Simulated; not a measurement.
Species: Cf. Configuration: [Rn] 5f10 7s2.

Calculated with a radial shooting solver on a logarithmic mesh with Libxc functionals: scalar-relativistic Kohn-Sham, BP86, spin-polarised, spherical densities, finite nucleus; open shells are filled with parallel spins first (spin-orbit coupling, left out, can overturn this in heavy ions); Fermi nuclear charge, rms radius 5.84 fm (estimated from 0.836 A^(1/3) + 0.57 fm).

Energy parts (eV):
| part | energy |
|---|---|
| total | -895692.65 |
| kinetic | 1082686.49 |
| electron-nucleus | -2294364.08 |
| Hartree | 330488.23 |
| exchange-correlation | -14503.29 |

Orbitals (lengths in bohr, moments of r in powers of bohr; r(max) is where P^2 peaks):
[
 {"orbital": "1s up", "occ.": "1", "eigenvalue (eV)": "-135499.1", "<1/r>": "138.0", "r(max)": "0.007212", "<r^2>": "0.0002179"},
 {"orbital": "1s down", "occ.": "1", "eigenvalue (eV)": "-135499.1", "<1/r>": "138.0", "r(max)": "0.007212", "<r^2>": "0.0002179"},
 {"orbital": "2s up", "occ.": "1", "eigenvalue (eV)": "-25969.74", "<1/r>": "32.58", "r(max)": "0.04370", "<r^2>": "0.003227"},
 {"orbital": "2s down", "occ.": "1", "eigenvalue (eV)": "-25969.72", "<1/r>": "32.58", "r(max)": "0.04370", "<r^2>": "0.003227"},
 {"orbital": "2p up", "occ.": "3", "eigenvalue (eV)": "-21070.11", "<1/r>": "26.21", "r(max)": "0.03806", "<r^2>": "0.002991"},
 {"orbital": "2p down", "occ.": "3", "eigenvalue (eV)": "-21070.09", "<1/r>": "26.21", "r(max)": "0.03806", "<r^2>": "0.002991"},
 {"orbital": "3s up", "occ.": "1", "eigenvalue (eV)": "-6687.917", "<1/r>": "11.94", "r(max)": "0.1242", "<r^2>": "0.02069"},
 {"orbital": "3s down", "occ.": "1", "eigenvalue (eV)": "-6687.415", "<1/r>": "11.94", "r(max)": "0.1242", "<r^2>": "0.02069"},
 {"orbital": "3p up", "occ.": "3", "eigenvalue (eV)": "-5347.299", "<1/r>": "10.17", "r(max)": "0.1286", "<r^2>": "0.02278"},
 {"orbital": "3p down", "occ.": "3", "eigenvalue (eV)": "-5346.767", "<1/r>": "10.17", "r(max)": "0.1286", "<r^2>": "0.02278"},
 {"orbital": "3d up", "occ.": "5", "eigenvalue (eV)": "-4292.941", "<1/r>": "9.355", "r(max)": "0.1055", "<r^2>": "0.01908"},
 {"orbital": "3d down", "occ.": "5", "eigenvalue (eV)": "-4292.521", "<1/r>": "9.356", "r(max)": "0.1055", "<r^2>": "0.01908"},
 {"orbital": "4s up", "occ.": "1", "eigenvalue (eV)": "-1764.721", "<1/r>": "5.229", "r(max)": "0.2757", "<r^2>": "0.09417"},
 {"orbital": "4s down", "occ.": "1", "eigenvalue (eV)": "-1764.401", "<1/r>": "5.229", "r(max)": "0.2757", "<r^2>": "0.09418"},
 {"orbital": "4p up", "occ.": "3", "eigenvalue (eV)": "-1327.792", "<1/r>": "4.521", "r(max)": "0.2978", "<r^2>": "0.1119"},
 {"orbital": "4p down", "occ.": "3", "eigenvalue (eV)": "-1327.528", "<1/r>": "4.520", "r(max)": "0.2978", "<r^2>": "0.1119"},
 {"orbital": "4d up", "occ.": "5", "eigenvalue (eV)": "-926.4169", "<1/r>": "4.080", "r(max)": "0.3003", "<r^2>": "0.1212"},
 {"orbital": "4d down", "occ.": "5", "eigenvalue (eV)": "-926.1224", "<1/r>": "4.080", "r(max)": "0.3003", "<r^2>": "0.1211"},
 {"orbital": "4f up", "occ.": "7", "eigenvalue (eV)": "-515.4933", "<1/r>": "3.742", "r(max)": "0.2576", "<r^2>": "0.1159"},
 {"orbital": "4f down", "occ.": "7", "eigenvalue (eV)": "-515.0188", "<1/r>": "3.742", "r(max)": "0.2577", "<r^2>": "0.1158"},
 {"orbital": "5s up", "occ.": "1", "eigenvalue (eV)": "-402.1540", "<1/r>": "2.406", "r(max)": "0.5637", "<r^2>": "0.3887"},
 {"orbital": "5s down", "occ.": "1", "eigenvalue (eV)": "-400.6366", "<1/r>": "2.410", "r(max)": "0.5632", "<r^2>": "0.3877"},
 {"orbital": "5p up", "occ.": "3", "eigenvalue (eV)": "-263.2161", "<1/r>": "2.053", "r(max)": "0.6298", "<r^2>": "0.4999"},
 {"orbital": "5p down", "occ.": "3", "eigenvalue (eV)": "-261.2661", "<1/r>": "2.057", "r(max)": "0.6291", "<r^2>": "0.4984"},
 {"orbital": "5d up", "occ.": "5", "eigenvalue (eV)": "-127.5603", "<1/r>": "1.720", "r(max)": "0.7042", "<r^2>": "0.6795"},
 {"orbital": "5d down", "occ.": "5", "eigenvalue (eV)": "-125.2735", "<1/r>": "1.723", "r(max)": "0.7029", "<r^2>": "0.6780"},
 {"orbital": "5f up", "occ.": "7", "eigenvalue (eV)": "-5.1371", "<1/r>": "1.140", "r(max)": "0.8711", "<r^2>": "1.775"},
 {"orbital": "5f down", "occ.": "3", "eigenvalue (eV)": "-2.9851", "<1/r>": "1.119", "r(max)": "0.8710", "<r^2>": "1.961"},
 {"orbital": "6s up", "occ.": "1", "eigenvalue (eV)": "-57.1014", "<1/r>": "1.020", "r(max)": "1.185", "<r^2>": "1.889"},
 {"orbital": "6s down", "occ.": "1", "eigenvalue (eV)": "-55.0661", "<1/r>": "1.013", "r(max)": "1.188", "<r^2>": "1.913"},
 {"orbital": "6p up", "occ.": "3", "eigenvalue (eV)": "-24.9144", "<1/r>": "0.7832", "r(max)": "1.440", "<r^2>": "3.084"},
 {"orbital": "6p down", "occ.": "3", "eigenvalue (eV)": "-23.4848", "<1/r>": "0.7718", "r(max)": "1.450", "<r^2>": "3.171"},
 {"orbital": "7s up", "occ.": "1", "eigenvalue (eV)": "-4.2163", "<1/r>": "0.3211", "r(max)": "3.250", "<r^2>": "17.13"},
 {"orbital": "7s down", "occ.": "1", "eigenvalue (eV)": "-4.0358", "<1/r>": "0.3137", "r(max)": "3.321", "<r^2>": "17.88"}
]

The highest occupied level is 5f down at -2.985 eV. For comparison, the ionisation energy in NIST's Atomic Spectra Database is 6.282 eV (measured). In exact Kohn-Sham theory the highest level is minus the ionisation energy, but local and semilocal functionals leave it too shallow, through self-interaction and a potential that decays too fast; potentials with the right tail come closer.

Cost: the run behind this took 0.28 s on one thread (processor not recorded).
